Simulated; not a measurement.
# Cl⁻ ··· CS₂

The pair of Cl⁻ (SMILES [Cl-], atom 1) and CS₂ (SMILES S=C=S, atoms 2–4), both closed shells, in one local arrangement (a lower one may exist), relaxed at PBE0-D4/def2-TZVPD:

```
4
angstrom
Cl -0.0730 -0.1009 -1.7280
S -0.7342 -1.2495 0.9042
C 0.0057 0.0079 0.1359
S 0.8015 1.3425 0.6879
```

Computed with an electronic-structure code (basis: def2-TZVPPD, with def2-QZVPPD for the basis limit); correlated methods freeze the cores. B3LYP uses VWN-RPA correlation. Extrapolation: Hartree–Fock as exp(−7.88 √X), correlation as X^−2.97. Interaction energies count from these two fragments, frozen as in the pair, with the counterpoise correction; negative means bound.

Task: What is the interaction energy by CCSD(T) at an estimated basis limit (MP2 extrapolated from triple and quadruple zeta, plus CCSD(T) − MP2 in triple zeta)? (Judge from chemistry; the value comes from the calculation.)

Result: Computed: -34.90 kcal/mol. Hartree–Fock alone gives -38.23 kcal/mol at the basis limit. It counts from the two fragments frozen as in the pair.

The same quantity by other methods in triple zeta, and each one's difference from that estimate:
```json
{"method": "PBE-D4", "E_int (kcal/mol)": "-36.62", "difference": "-1.72"}
{"method": "revPBE-D4", "E_int (kcal/mol)": "-35.19", "difference": "-0.29"}
{"method": "BLYP-D4", "E_int (kcal/mol)": "-29.76", "difference": "5.14"}
{"method": "r2SCAN-D4", "E_int (kcal/mol)": "-37.58", "difference": "-2.67"}
{"method": "B97M-V", "E_int (kcal/mol)": "-35.90", "difference": "-1.00"}
{"method": "PBE0-D4", "E_int (kcal/mol)": "-41.95", "difference": "-7.05"}
{"method": "B3LYP-D4", "E_int (kcal/mol)": "-35.10", "difference": "-0.19"}
{"method": "HSE06-D4", "E_int (kcal/mol)": "-41.84", "difference": "-6.93"}
{"method": "wB97X-V", "E_int (kcal/mol)": "-42.32", "difference": "-7.42"}
{"method": "wB97M-V", "E_int (kcal/mol)": "-39.67", "difference": "-4.77"}
{"method": "B2PLYP", "E_int (kcal/mol)": "-30.52", "difference": "4.38"}
{"method": "HF", "E_int (kcal/mol)": "-37.88", "difference": "-2.98"}
{"method": "MP2", "E_int (kcal/mol)": "-30.99", "difference": "3.91"}
{"method": "CCSD", "E_int (kcal/mol)": "-33.93", "difference": "0.97"}
{"method": "CCSD(T)", "E_int (kcal/mol)": "-30.46", "difference": "4.44"}
```
Differences are method less estimate.

Task: Which atoms make the shortest contact between the fragments?

Result: Cl1 and C3, 1.87 Å apart.

Energy to bend the free fragments (PBE0-D4 minima) into their shapes in the pair, CCSD(T)/def2-TZVPPD: CS₂ 33.26 kcal/mol. This must be added to the interaction energy to get the binding energy from relaxed fragments.

Basis-set superposition shift (counterpoise-corrected less uncorrected): CCSD(T) 3.02; MP2 2.92; HF 0.13; PBE0-D4 0.21; wB97M-V 0.20 kcal/mol.

No T1 diagnostic of these runs exceeds 0.028. The restricted Hartree–Fock reference is unstable towards an unrestricted one at one or more of these structures.

For scale, one of the runs: CCSD(T)/def2-TZVPPD, 190 basis functions, launched by `dft run in.yaml --threads 2 --pin off --events-out ev --progress --plain --max-ram 5222MiB`. Hardware: 2 CPU threads of an Arm Neoverse V2, shared host. Wall time 20 s; peak host memory 1.3 GiB.
